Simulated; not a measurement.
The gradient vanishes at this geometry of SiCl(OH)3.

```xyz
8

Si    -0.1578     0.0000     0.0129
Cl    -0.2086    -0.0005     2.0743
O      1.4198     0.0004    -0.3981
H      2.0566     0.0001     0.3174
O     -0.9568     1.2724    -0.5848
H     -0.5980     2.1445    -0.4187
O     -0.9566    -1.2724    -0.5851
H     -0.5985    -2.1445    -0.4180
```
Charge 0, spin multiplicity 1.

Minimum or saddle, according to PBE0/def2-TZVP, restricted as run?

First-order saddle, 100i cm⁻¹. Harmonic wavenumbers (cm⁻¹): 100i, 180, 227, 251, 264, 333, 350, 350, 531, 792, 820, 839 (the lowest ones). The lowest imaginary mode moves mainly H6, H8. Stepping along it and relaxing lowers the energy by 0.048 eV: the bonds are kept, in a shape that is tetrahedral (that point against this one: another conformation, H–O–Si–O torsions 65/174° against 52/121/122/174/175°), and the point group is then C3 (minimum).
